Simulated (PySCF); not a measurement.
Electronic structure of Db(76+) (dubnium, charge +76) at the UHF level

Configuration: [Ar] 3d10 4s1, 2S determinant. Computed with PySCF 2.14 in an even-tempered Gaussian basis (17 s from 15 bohr⁻², ratio 2.5; 14 p from 19 bohr⁻², ratio 2.5; 7 d from 34 bohr⁻², ratio 2.5; 4 f from 83 bohr⁻², ratio 2.7; 4 g from 120 bohr⁻², ratio 2.7), with the spin-free X2C one-electron Hamiltonian (Gaussian nucleus).

* Total energy: -33749.640776 hartree
* One-electron energy: -37921.2802 hartree
* Hartree (Coulomb) energy: 4576.3137 hartree
* Exchange energy: -404.6743 hartree
* ⟨S²⟩: 0.7500
* ⟨L²⟩: 0.000
* Sum of ⟨r⟩: 2.714 bohr
* Sum of ⟨r²⟩: 0.3701 bohr²
* Time after the integrals: roughly 11 core-seconds

```tsv
shell	electrons	mean orbital energy (hartree)	rms radius, mean of both spins (bohr)
1s α	1	-6152.09568	0.0122
1s β	1	-6151.64343	0.0122
2s α	1	-1379.50260	0.0498
2s β	1	-1379.16948	0.0498
2p α	3	-1136.82495	0.0489
2p β	3	-1136.71870	0.0489
3s α	1	-501.60149	0.126
3s β	1	-501.16876	0.126
3p α	3	-433.96169	0.133
3p β	3	-433.79108	0.133
3d α	5	-384.13555	0.122
3d β	5	-384.03634	0.122
4s α	1	-248.07116	0.253
```

Spin-orbit coupling, which splits the p, d and f shells strongly at this Z, is absent.

Densities and radii are taken from the X2C orbitals without a picture-change correction, which distorts them close to the nucleus.
